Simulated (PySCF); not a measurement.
Isomers of C4H12N2O2Si2, mass 176.044 u with the commonest isotopes. Method used: PBE0/pcSseg-1 in PySCF (dipole) on a GFN2-xTB geometry, gas phase. One conformer each, none proved a minimum here; rigid rotors.

Question: Order these by dipole moment, largest first.
A. `[CH2:1]=[N:2][CH2:3][SiH2:4][Si@@H:5]([OH:6])[NH:7][C:8]([CH3:9])=[O:10]` with C1–N2–C3–Si4 -108°, N2–C3–Si4–Si5 -52°, C3–Si4–Si5–O6 48°, Si4–Si5–O6–H -31°, Si4–Si5–N7–C8 15°
B. `[CH2:1]=[C:2]([C:3]([NH2:4])=[O:5])[Si@@H:6]([OH:7])[SiH2:8][NH:9][CH3:10]` with C1–C2–C3–N4 32°, C2–C3–N4–H 179° and -1°, C1–C2–Si6–O7 105°, C2–Si6–O7–H 60°, C2–Si6–Si8–N9 -82°
C. `[CH3:1][O:2][C@@H:3]([CH2:4][C:5]#[N:6])[Si@@H:7]([NH2:8])[O:9][SiH3:10]` with C1–O2–C3–C4 76°, O2–C3–C4–C5 -81°, O2–C3–Si7–N8 67°, C3–Si7–N8–H -49° and 174°, C3–Si7–O9–Si10 -66°

Answer: B (4.83 D), C (3.81 D), A (1.60 D).

Question: Order these by rotational constant B, largest first.
A. `[CH3:1][O:2][C@@H:3]([CH2:4][C:5]#[N:6])[Si@@H:7]([NH2:8])[O:9][SiH3:10]` with C1–O2–C3–C4 76°, O2–C3–C4–C5 -81°, O2–C3–Si7–N8 67°, C3–Si7–N8–H -49° and 174°, C3–Si7–O9–Si10 -66°
B. `[CH2:1]=[N:2][CH2:3][SiH2:4][Si@@H:5]([OH:6])[NH:7][C:8]([CH3:9])=[O:10]` with C1–N2–C3–Si4 -108°, N2–C3–Si4–Si5 -52°, C3–Si4–Si5–O6 48°, Si4–Si5–O6–H -31°, Si4–Si5–N7–C8 15°
C. `[CH2:1]=[C:2]([C:3]([NH2:4])=[O:5])[Si@@H:6]([OH:7])[SiH2:8][NH:9][CH3:10]` with C1–C2–C3–N4 32°, C2–C3–N4–H 179° and -1°, C1–C2–Si6–O7 105°, C2–Si6–O7–H 60°, C2–Si6–Si8–N9 -82°

Answer: C (690.7 MHz), A (600.3 MHz), B (579.4 MHz).

Question: Order these by rotational constant C, smallest first.
A. `[CH3:1][O:2][C@@H:3]([CH2:4][C:5]#[N:6])[Si@@H:7]([NH2:8])[O:9][SiH3:10]` with C1–O2–C3–C4 76°, O2–C3–C4–C5 -81°, O2–C3–Si7–N8 67°, C3–Si7–N8–H -49° and 174°, C3–Si7–O9–Si10 -66°
B. `[CH2:1]=[C:2]([C:3]([NH2:4])=[O:5])[Si@@H:6]([OH:7])[SiH2:8][NH:9][CH3:10]` with C1–C2–C3–N4 32°, C2–C3–N4–H 179° and -1°, C1–C2–Si6–O7 105°, C2–Si6–O7–H 60°, C2–Si6–Si8–N9 -82°
C. `[CH2:1]=[N:2][CH2:3][SiH2:4][Si@@H:5]([OH:6])[NH:7][C:8]([CH3:9])=[O:10]` with C1–N2–C3–Si4 -108°, N2–C3–Si4–Si5 -52°, C3–Si4–Si5–O6 48°, Si4–Si5–O6–H -31°, Si4–Si5–N7–C8 15°

Answer: A (441.2 MHz), C (503.7 MHz), B (560.1 MHz).

| SMILES | point group | Ia (u·Å²) | Ib (u·Å²) | Ic (u·Å²) | κ | μa (D) | μb (D) | μc (D) |
| --- | --- | --- | --- | --- | --- | --- | --- | --- |
| C=NC[SiH2][Si@@H](O)NC(C)=O | C1 | 286.99 | 872.19 | 1003.43 | -0.88 | 0.80 | 0.85 | 1.10 |
| CO[C@@H](CC#N)[Si@@H](N)O[SiH3] | C1 | 397.06 | 841.87 | 1145.41 | -0.62 | 2.69 | 2.69 | 0.29 |
| C=C(C(N)=O)[Si@@H](O)[SiH2]NC | C1 | 396.97 | 731.70 | 902.33 | -0.63 | 2.91 | 3.31 | 1.97 |

Run times: 3 timed runs behind this (PBE0/pcSseg-1 NMR shielding; inputs of 22 atoms) needed 72 s to 2.1 min of wall time each, on one thread of Arm Neoverse N1 or Arm Neoverse V1. The hosts were shared with other jobs, which can slow a run.
